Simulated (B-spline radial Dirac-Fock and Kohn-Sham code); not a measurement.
Photoemission from Cf²⁺ at 1300 eV, detector at θ = 90°, φ = 0°

System: Cf²⁺ in the configuration [Rn] 5f10. Calculated with a B-spline atomic structure program, using Dirac-Hartree-Slater photoionisation with a Latter tail; cross sections with all multipoles, angular parameters from the dipole term and its interference with E2. Thresholds are orbital energies of the model. For linearly polarised light dσ/dΩ = σ/(4π) [1 + β P₂(cos θ) + (δ + γ cos²θ) sin θ cos φ], with θ from the polarisation vector and φ the angle between the beam and the projection of the electron momentum on the plane normal to the polarisation. The dipole factor is 1 + βP₂ and the non-dipole term is the rest of the bracket. Open shells are filled statistically over j.

Input of the calculation (task.json; shells as n, l, electrons):

```json
{"items": [{
  "Z": 98,
  "q": 2,
  "cfg": [[1, 0, 2], [2, 0, 2], [2, 1, 6], [3, 0, 2], [3, 1, 6], [3, 2, 10], [4, 0, 2], [4, 1, 6], [4, 2, 10], [4, 3, 14], [5, 0, 2], [5, 1, 6], [5, 2, 10], [5, 3, 10], [6, 0, 2], [6, 1, 6]],
  "A": 251,
  "rrms": 5.8435,
  "do": "xps",
  "hv": [50.6, 85.9, 100, 150, 155.0, 180.0, 207.0, 259.0, 314.0, 474.0, 600, 994.0, 1000, 1300.0, 1540.0, 1650.0, 2010.0, 2260.0, 2440.0, 3350.0, 3570.0, 3590.0, 4560.0, 6000, 7400.0, 8047.8, 9251.7, 11700.0, 12000]
}]}
```

Run with: `python xray2_run.py task.json out`

```tsv
subshell	threshold (eV)	σ (kb)	β	γ	δ	dipole factor	non-dipole term	dσ/dΩ (kb/sr)
4p3/2	1287.8	134	-0.66	-0.25	0.108	1.332	+0.108	15.3
4d3/2	1001.6	185	-0.08	-0.02	0.217	1.038	+0.217	18.5
4d5/2	940.6	298	0.38	0.17	0.159	0.812	+0.159	23.0
4f5/2	562.1	583	0.72	-0.06	0.024	0.642	+0.024	30.9
4f7/2	545.2	748	0.76	-0.06	0.027	0.621	+0.027	38.5
5s	426.6	13.1	1.34	0.71	0.005	0.330	+0.005	0.349
5p1/2	352.9	10.3	0.95	0.69	0.014	0.525	+0.014	0.443
5p3/2	266.4	45.2	1.04	0.37	0.017	0.478	+0.017	1.78
5d3/2	157.3	48.4	0.81	0.19	0.010	0.596	+0.010	2.33
5d5/2	144.3	73.0	1.16	0.15	0.005	0.422	+0.005	2.48
5f5/2	25.42	36.1	1.00	0.00	0.029	0.498	+0.029	1.51
5f7/2	23.61	45.0	1.03	0.00	0.031	0.486	+0.031	1.85
6s	75.76	3.04	1.42	0.66	0.003	0.288	+0.003	0.0702
6p1/2	53.63	2.07	1.15	0.69	-0.007	0.426	-0.007	0.0692
6p3/2	39.79	7.09	1.15	0.35	0.005	0.424	+0.005	0.242
```
